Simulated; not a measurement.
Species: Ac2+. Configuration: [Hg] 6p5 7s2 (not the ground configuration). Calculated with a radial shooting solver on a logarithmic mesh with Libxc functionals: Dirac Kohn-Sham, HCTH/407, spin-unpolarised, spherical densities, finite nucleus; open shells are shared between the two j in proportion to 2j + 1; Fermi nuclear charge, rms radius 5.6697 fm.

X-ray form factor f0, the Fourier transform of the density (f0(0) = 87):

| sin(theta)/lambda (1/angstrom) | f0 (electrons) |
|---|---|
| 0.05 | 85.681 |
| 0.1 | 82.400 |
| 0.15 | 78.373 |
| 0.2 | 74.290 |
| 0.25 | 70.331 |
| 0.3 | 66.541 |
| 0.4 | 59.636 |
| 0.5 | 53.701 |
| 0.6 | 48.583 |
| 0.8 | 40.269 |
| 1 | 33.949 |
| 1.25 | 27.828 |
| 1.5 | 23.044 |
| 2 | 16.912 |

The calculation behind this took 0.2 s (wall time) on one thread (processor not recorded).
